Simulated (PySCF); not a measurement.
Precursor series Nb Cl-CH3. Isolated molecules, 0 K electronic values unless said otherwise. One relaxed conformer stands for each flexible species; it need not be the lowest.

The dipole moment from two functionals at the same geometries (BP86-D3(BJ)/def2-SVP), both in PySCF: PBE-D3(BJ)/def2-TZVP and B3LYP-D3(BJ)/def2-TZVP. B3LYP has the VWN-RPA correlation part, as in Gaussian. 

```csv
species,PBE-D3(BJ)/def2-TZVP (D),B3LYP-D3(BJ)/def2-TZVP (D)
0 of 5 Cl replaced by CH3 ([Nb(Cl)5]),0.00,0.00
1 of 5 Cl replaced by CH3 ([Nb(Cl)4(CH3)]),1.23,1.37
3 of 5 Cl replaced by CH3,1.53,1.66
4 of 5 Cl replaced by CH3 ([Nb(Cl)(CH3)4]),2.09,2.23
```

Over these rows, drawn at random from the members with no instability flagged (it was tested for open shells, ions and some series alone), PBE minus B3LYP-D3(BJ): mean -0.10 D, from -0.14 D to 0.00 D.
